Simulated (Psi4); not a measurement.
A dimer, H2S ··· C4H4S (SMILES S and c1ccsc1), singlet; the first 3 atoms form monomer A.

```
12

S     -0.0002     0.6187     0.0000
H     -0.9701    -0.3097     0.0000
H      0.9703    -0.3090     0.0000
C      0.9900    -4.1848     6.6529
C      1.6947    -5.1611     5.8958
C      0.8592    -6.0204     5.2424
S     -0.7905    -5.6465     5.5446
C     -0.3645    -4.3252     6.5570
H      1.4683    -3.4150     7.2408
H      2.7719    -5.2210     5.8402
H      1.1206    -6.8477     4.6036
H     -1.1310    -3.7283     7.0227
```

What interaction energy does SAPT0/jun-cc-pVDZ, frozen core in Psi4 give, and which attractive term is the largest?

Total -0.08 kcal/mol: electrostatics -0.06, exchange 0.00, induction 0.00, dispersion -0.02. The most attractive term is electrostatics.
